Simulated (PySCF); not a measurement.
## Does the structure fit the spectrum?

A compound C₅H₁₀OSi gives the data below (simulated from a calculation) and was assigned the structure `C/C=C\C=C/O[SiH3]`.

13C{1H} NMR (computed): δ 160.1 (CH), 146.1 (CH), 132.6 (CH), 129.7 (CH2), 52.8 (CH3).

1H NMR (400 MHz, computed): δ 7.27 (m, 1H), 7.22 (m, 1H), 5.75 (m, 1H), 5.74 (m, 1H), 5.66 (m, 1H), 5.13 (d, 2H), 3.71 (s, 3H).

PySCF 2.14 calculation with geometry from GFN2-xTB and shielding tensors at PBE0/pcSseg-1 (GIAO); one averaged value for each set of equivalent atoms, isolated molecule, one computed conformer, non-relativistic Hamiltonian.

Chemical shifts δ = σref − σ; 1H, 13C vs TMS, all at this level.

**Question.** Compare with the shifts computed for the proposed structure, pairing carbons in order of shift.

**Answer.** Atom-mapped SMILES (the numbers label the heavy atoms): `[CH3:1]/[CH:2]=[CH:3]\[CH:4]=[CH:5]/[O:6][SiH3:7]`; H(Xn) means a hydrogen on atom n.

```tsv
atom	computed for proposal	given list	difference
C5	146.0	160.1	-14.1
C2	130.8	146.1	-15.3
C3	128.1	132.6	-4.5
C4	114.3	129.7	-15.4
C1	16.7	52.8	-36.1
```

The rms difference is 20.0 ppm and the largest -36.1 ppm at C1 (allylic methyl carbon). The carbon types in order of shift don't match either: CH, CH, CH, CH, CH3 for the proposal against CH, CH, CH, CH2, CH3 in the data. The proposal doesn't fit.

**Question.** Which isomer fits?

**Answer.** `C=C/C=C\[SiH2]OC`.

Carbon types of the structure: 3 × CH, 1 × CH2, 1 × CH3, leaving 2 H on heteroatoms. δC 160.1, 146.1, 132.6: alkene CH; the olefinic region. δC 129.7: terminal =CH2 carbon; an sp2 carbon of a C=C bond. δH 7.27, 7.22, 5.75: hydrogen on an alkene CH; a vinylic proton, deshielded by the sp2 carbon and the C=C anisotropy. δH 5.74, 5.66: hydrogen on a terminal =CH2 carbon; a vinylic proton, deshielded by the sp2 carbon and the C=C anisotropy.

Other isomers checked: C=CO/C([SiH3])=C/C (rms 21.9 ppm).

This is the structure that produced the data.

Shifts are as computed. Against solution values, carbons near 30 ppm lie about +3 ppm off and those near 130 ppm about +5 ppm. Of 1211 compounds with measured shifts, 218 miss one by over three times the rms of a fit or turn the order of signals round; such compounds aren't used in these exercises. No couplings were computed; multiplicities are counted from neighbouring protons, with m where these are inequivalent, close in shift, in a saturated or five-membered ring or joined by F or P, and br s for small geminal =CH2 splittings.

Time and hardware: 3 timed runs behind this (PBE0/pcSseg-1 NMR shielding; inputs of 17 atoms) needed 24 to 46 s of wall time each, on one thread of Arm Neoverse N1 or Arm Neoverse V1 (where recorded). Some hosts were shared with other jobs.
